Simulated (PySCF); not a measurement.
Finite-field polarisability of Si⁺ (silicon, charge +1)

[Ne] 3s2 3p1, 2P determinant. Computed with PySCF 2.14 in dyall-av3z (19s12p3d2f, 84 functions), with no relativity, point nucleus. Frozen: [Ne]. Energy changes in a uniform field (μhartree):

| axis | F (au) | HF | MP2 | CCSD | CCSD(T) |
| --- | --- | --- | --- | --- | --- |
| x | 0.0032 | -97.589 | -94.726 | -93.500 | -93.425 |
| x | 0.0064 | -390.426 | -378.987 | -374.077 | -373.778 |
| y | 0.0031 | -97.649 | -95.168 | -93.361 | -93.322 |
| y | 0.0062 | -390.877 | -380.958 | -373.722 | -373.567 |

By symmetry the remaining axis equals x.

(1) Derive α along x at CCSD(T) from the two fields.

(2) And the mean polarisability at each level?

## Answers

(1) With ΔE = −αF²/2 − γF⁴/24, α = −(16 ΔE(F) − ΔE(2F))/(6F²) = 18.25 bohr³.

(2) The components xx, yy, zz at CCSD(T) are 18.25, 19.42, 18.25, the third axis being equal by symmetry to one of the two computed. Means: HF 19.48, MP2 18.93, CCSD 18.65, CCSD(T) 18.64 bohr³.
